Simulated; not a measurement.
Dimer: HF (SMILES F) (first 2 atoms) with CHF3 (SMILES FC(F)F); geometry from B3LYP-D3(BJ)/def2-TZVP, rigid monomers moved along the line of their centres of mass till H2···F3 is 2.84 Å.
(charge 0, multiplicity 1):
```xyz
7

F      0.250     0.233    -0.144
H     -0.025     0.914     0.423
F     -0.210     1.101     3.251
C      0.174    -0.074     3.815
F     -0.866    -0.557     4.499
F      1.168     0.189     4.667
H      0.492    -0.767     3.038
```

Counterpoise-corrected where a basis set is named; no monomer relaxation.

Frozen-core correlation. CBS: X⁻³ extrapolation of the correlation energy, Hartree–Fock from the larger set.

The values were computed with an electronic-structure code (Gaussian orbitals).

### Question
What interaction energy does MP2/CBS(aug-cc-pVDZ, aug-cc-pVTZ) give?

### Answer
-1.5 kcal/mol

The program is a code for electronic structure.
